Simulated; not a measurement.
`C[S][In]([Cl])[Cl]` + HI → `[Cl][In]([Cl])[I]` + CH₃SH at 298.15 K and 1 bar (ligand exchange at the In–S bond).

Calculated with an electronic-structure code (gas phase, PBE0-D4/def2-TZVP geometries, no zero-point term in ΔE). CCSD(T)/CBS adds triple-zeta CCSD(T) − MP2 to the extrapolated MP2 energy (def2 sets, frozen cores). This one scheme is used for every species. Elements past krypton have def2 core potentials. For I, In outer-core shells are correlated without core-valence functions, which leaves a few kJ/mol of doubt a bond. One conformer a species, not always the lowest.

```
             species  CCSD(T)/CBS energy (Eh)  H − E (kJ/mol)  S (J/(mol·K))
`C[S][In]([Cl])[Cl]`              -1547.13996           132.9          411.6
                  HI               -298.03592            22.7          206.5
 `[Cl][In]([Cl])[I]`              -1406.96832            26.4          369.4
               CH₃SH               -438.22835           133.0          253.2
```

H − E and S are ideal-gas, rigid-rotor, harmonic terms from PBE0-D4/def2-TZVP, for one conformer and one mirror image of each species. 1 Eh = 2625.50 kJ/mol, R = 8.31446 J/(mol·K).

**Question.** By hand: ΔE, ΔH, ΔS and ΔG.

**Answer.** ΔE = (-1406.96832) + (-438.22835) − (-1547.13996) − (-298.03592) = -0.02079 Eh = -54.6 kJ/mol. Δ(H − E) = 26.4 + 133.0 − 132.9 − 22.7 = 3.8, so ΔH = -50.8 kJ/mol. ΔS = 369.4 + 253.2 − 411.6 − 206.5 = 4.5 J/(mol·K). ΔG = -50.8 − 298.15 × (4.5)/1000 = -52.1 kJ/mol.

**Question.** By hand: the equilibrium constant, and the temperature at which ΔG would vanish if ΔH and ΔS stayed fixed.

**Answer.** log₁₀ K = −ΔG/(RT ln 10) = 9.1. ΔH and −TΔS have one sign here, so there is no such temperature. One of them is within its doubt of zero, so this could turn.

The number of gas molecules stays the same, so ΔS is small and ΔH decides. A doubt of 5 kJ/mol in ΔE shifts log₁₀ K by 0.9 here. Other conformers and mirror images would add mixing entropy, several J/(mol·K) or more a flexible species. Modes under 60 cm⁻¹, often nearly free rotors, make the harmonic entropy too high. These are equilibria of isolated gas molecules and say nothing of rates. Largest T1 diagnostic: 0.013 (customary marks: 0.02 for closed shells, 0.045 for open ones).

Wall times of runs on species here (2 to 8 atoms): PBE0-D4/def2-TZVP relaxation (4 runs), 2 to 99 s each; PBE0-D4/def2-TZVP vibrational analysis (4 runs), 3.6 s to 2.8 min each. They ran on 2 to 4 threads of various Arm Neoverse and Intel Xeon processors (where recorded). Some hosts were shared, so the times are rough. The program was a development build.
